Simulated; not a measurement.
Frontier orbitals of `[CH2]1[Se][SiH2][SnH2]1`.

```tsv
atom	x (Å)	y (Å)	z (Å)
C1	0.782	-1.263	0.420
Se2	-1.033	-1.228	1.200
Si3	-1.534	0.788	0.217
Sn4	0.828	0.579	-0.733
H5	1.513	-1.285	1.226
H6	0.885	-2.159	-0.192
H7	-2.692	0.723	-0.716
H8	-1.816	1.874	1.196
H9	1.027	0.308	-2.409
H10	2.040	1.664	-0.210
```

Total charge 0; spin multiplicity 1. Correlated methods include outer-core shells of Se, Sn, which these sets cover unevenly. Scalar relativity is left out up to krypton. Sn takes the def2 core potential. The structure was optimised at the PBE0-D4/def2-TZVP level. Basis def2-TZVPP.

```json
{"functional": "LDA (SPW92)", "HOMO (eV)": "-5.62", "LUMO (eV)": "-2.04", "gap (eV)": "3.58"}
{"functional": "PBE", "HOMO (eV)": "-5.51", "LUMO (eV)": "-1.83", "gap (eV)": "3.68"}
{"functional": "B97M-V", "HOMO (eV)": "-5.86", "LUMO (eV)": "-1.71", "gap (eV)": "4.15"}
{"functional": "PBE0", "HOMO (eV)": "-6.61", "LUMO (eV)": "-1.08", "gap (eV)": "5.53"}
{"functional": "r2SCANh", "HOMO (eV)": "-6.16", "LUMO (eV)": "-1.34", "gap (eV)": "4.82"}
{"functional": "HSE06 (plane-wave form)", "HOMO (eV)": "-6.22", "LUMO (eV)": "-1.44", "gap (eV)": "4.78"}
{"functional": "BHLYP", "HOMO (eV)": "-7.56", "LUMO (eV)": "-0.32", "gap (eV)": "7.24"}
{"functional": "ωB97M-V", "HOMO (eV)": "-8.75", "LUMO (eV)": "0.47", "gap (eV)": "9.22"}
{"functional": "HF", "HOMO (eV)": "-9.07", "LUMO (eV)": "1.56", "gap (eV)": "10.63"}
```

Against PBE, PBE0 changes HOMO and LUMO by −1.10 and +0.75 eV, ωB97M-V by −3.24 and +2.30 eV. A gap of 3.68 eV thus becomes 9.21 eV for the same molecule, so an orbital gap means little without its functional. A positive LUMO is unbound and depends on the basis.

Wall times of runs on this molecule (10 atoms): PBE0-D4/def2-TZVPP single point, 5.5 s; B97M-V/def2-TZVPP single point, 12 s; wB97M-V/def2-TZVPP single point, 18 s; PBE0-D4/def2-TZVP relaxation, 53 s; PBE0-D4/def2-TZVP vibrational analysis, 4.5 min. They ran on 4 threads of Intel Xeon Platinum 8259CL. The hosts were shared with other jobs. The program was a development build.
